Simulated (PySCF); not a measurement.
Job file and geometry (Å, from PBE0-D3(BJ)/def2-SVP) of an NMR shielding run on InH2(iPr) (SMILES [H][In]([H])[CH](C)C), GIAO KT2/pcSseg-1 In:def2-TZVP NMR shielding, core potentials past Kr, else non-relativistic, gas phase in PySCF 2.14.0, density-fitted response routines; density fitting, a coarse starting grid and PySCF grid level 2 are the driver's defaults:

```
{"job": {"kind": "nmr", "xc": "KT2", "basis": {"default": "pcSseg-1", "In": "def2-TZVP"}, "pop": false}, "charge": 0, "multiplicity": 1}
In     1.368068     1.487312    -0.039937
H      3.106218     1.559412     0.029657
H      0.460603     2.977261    -0.084705
C      0.248536    -0.401325    -0.044549
C     -0.698606    -0.477603    -1.236370
C     -0.495136    -0.567051     1.277317
H      0.999062    -1.204985    -0.130839
H     -0.170121    -0.432079    -2.202538
H     -1.437783     0.341349    -1.227144
H     -1.271950    -1.423765    -1.227577
H     -1.067696    -1.513637     1.293829
H      0.182595    -0.589059     2.146585
H     -1.223798     0.244179     1.446270
```

Question: What does the program print?

Answer: 
```
coarse grid: 45880 points
cycle   1  E = -311.9407886801  dE = -3.154e+01  |g| = 2.205e+00  |ddm| = 4.379e+01
cycle   2  E = -300.2252357253  dE =  1.172e+01  |g| = 7.757e+00  |ddm| = 1.457e+01
cycle   3  E = -312.9676976506  dE = -1.274e+01  |g| = 5.430e-01  |ddm| = 1.158e+01
cycle   4  E = -312.9630942284  dE =  4.603e-03  |g| = 4.954e-01  |ddm| = 1.045e+00
cycle   5  E = -313.0323426619  dE = -6.925e-02  |g| = 8.279e-02  |ddm| = 6.282e-01
cycle   6  E = -313.0336408405  dE = -1.298e-03  |g| = 4.712e-02  |ddm| = 1.247e-01
cycle   7  E = -313.0341728766  dE = -5.320e-04  |g| = 8.085e-03  |ddm| = 6.055e-02
cycle   8  E = -313.0341960480  dE = -2.317e-05  |g| = 1.584e-03  |ddm| = 1.446e-02
cycle   9  E = -313.0341966667  dE = -6.187e-07  |g| = 2.503e-04  |ddm| = 2.672e-03
final grid: 96016 points
cycle  10  E = -313.0342129884  dE = -3.960e-08  |g| = 3.505e-04  |ddm| = 1.914e-03
cycle  11  E = -313.0342128929  dE =  9.555e-08  |g| = 6.695e-04  |ddm| = 1.342e-03
cycle  12  E = -313.0342130237  dE = -1.308e-07  |g| = 8.635e-05  |ddm| = 8.842e-04
cycle  13  E = -313.0342130252  dE = -1.536e-09  |g| = 1.104e-05  |ddm| = 1.018e-04
cycle  14  E = -313.0342130253  dE = -3.553e-11  |g| = 2.190e-06  |ddm| = 1.764e-05
converged SCF energy = -313.0342130253

GIAO shielding tensors (ppm)
atom      isotropic    diamagn.    paramagn.     s11        s22        s33       span
  0 In         nan         nan         nan        nan        nan        nan        nan
  1 H       24.188      27.059      -2.871     16.872     19.395     36.297     19.425
  2 H       24.458      27.238      -2.780     17.440     19.961     35.973     18.533
  3 C      151.014     246.681     -95.667    127.633    161.352    164.056     36.423
  4 C      160.110     247.664     -87.554    145.165    151.128    184.036     38.871
  5 C      161.623     247.882     -86.259    147.789    152.154    184.927     37.137
  6 H       29.051      30.865      -1.814     26.317     27.323     33.512      7.195
  7 H       29.682      29.441       0.241     25.004     27.774     36.268     11.264
  8 H       29.799      30.337      -0.538     25.620     28.756     35.020      9.399
  9 H       29.792      29.268       0.524     25.805     27.003     36.569     10.764
 10 H       29.816      29.273       0.543     25.946     26.897     36.604     10.658
 11 H       29.741      29.452       0.290     24.883     27.986     36.356     11.474
 12 H       29.949      30.379      -0.430     25.730     28.872     35.246      9.516
```

Question: Turn these shieldings into chemical shifts. References, each an isolated molecule treated in the same way: ¹H (σ = 31.18 ppm), ¹³C (σ = 183.22 ppm) vs TMS.

Answer: Averaging equivalent atoms: H 1/2: 6.86; H 6: 2.13; H 7/8/9/10/11/12: 1.38; C 3: 32.2; C 4/5: 22.4 ppm. No reference was computed at this level for In. 

In is described by an effective core potential, so it has no shielding of its own here; spin–orbit effects on the atoms bonded to it, which can be large, are absent, and the values of these neighbours are rough.

Size and cost of the density-fitted run: 146 basis functions, 15 s wall time on 1 thread of an x86-64 server CPU, shared host.
